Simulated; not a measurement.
The numbers below are computed, except where a source is named.
Question: Ionisation of the rutherfordium ion Rf3+, [Rn] 5f14 7s1, to Rf4+, [Rn] 5f14, under several functionals. Scalar-relativistic Kohn-Sham, spin-unpolarised, spherical densities, finite nucleus; a radial shooting solver on a logarithmic mesh with Libxc functionals. Known Delta-SCF values: PW91 32.091 eV; RPBE 31.916 eV. What does PBE give, and what is its highest occupied eigenvalue?

Answer: 32.010 eV by Delta-SCF; the 7s eigenvalue is -27.990 eV. NIST: 31.87 eV (theoretical).

Beside tabulated values, note that spin-unpolarised runs miss the spin-polarisation part of the exchange energy of open shells, and scalar-relativistic runs lack spin-orbit coupling.

Run times: 20 timed runs behind this needed 0.18 to 0.3 s of wall time each (median 0.19 s), on one thread (processor not recorded).
